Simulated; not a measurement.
Calculated with an electronic-structure code (gas phase, PBE0-D4/def2-TZVP geometries, no zero-point term in ΔE). CCSD(T)/CBS is the MP2 limit (def2-TZVPP, def2-QZVPP) plus CCSD(T) − MP2 in def2-TZVPP, frozen cores. This one scheme is used for every species. Functionals use def2-TZVPP. B3LYP here is the variant with VWN-RPA as its local correlation; programs differ in this. Elements past krypton have def2 core potentials. For Te outer-core shells are correlated without core-valence functions, which leaves a few kJ/mol of doubt a bond. One conformer a species, not always the lowest. Close contacts that the SMILES don't draw, and that count in the energies: Cl···B 2.22 Å in `B[SiH2]CCl`.

Reaction (formal exchange of groups at the Si–Te bond): `ClC[SiH2][TeH]` + BH₃ → `B[SiH2]CCl` + H₂Te

Problem. Is it downhill or uphill in electronic energy at CCSD(T)/CBS, and by how much? (Estimate.)

Solution. The program gave: Uphill: ΔE = +20.2 kcal/mol.

Problem. What do these levels give: r2SCAN-D4, B3LYP-D4, ωB97X-V, B3LYP, CCSD/def2-TZVPP, SCS-MP2/def2-QZVPP? (Estimate.)

Solution. The calculation gave: r2SCAN-D4 17.0, B3LYP-D4 19.6, ωB97X-V 18.5, B3LYP 19.3, CCSD/def2-TZVPP 19.7, SCS-MP2/def2-QZVPP 22.8 kcal/mol.

Largest T1 diagnostic among the species: 0.011.

From PBE to PBE0 (25 % exact exchange), in def2-TZVPP and without D4, ΔE moves by +2.3 kcal/mol. In def2-TZVPP, CCSD(T) changes the Hartree–Fock value by −9.8 kcal/mol (the triples alone add −1.3 kcal/mol) and MP2 changes it by −7.1 kcal/mol.

Wall times of runs on species here (3 to 10 atoms): PBE0-D4/def2-TZVPP single point (4 runs), 0.25 to 4.1 s each; CCSD(T)/def2-TZVPP single point (4 runs), 0.75 s to 2.3 min each. They ran on 2 to 4 threads of Arm Neoverse V1 or Arm Neoverse V2 (where recorded). Some hosts were shared, and the program was a development build.
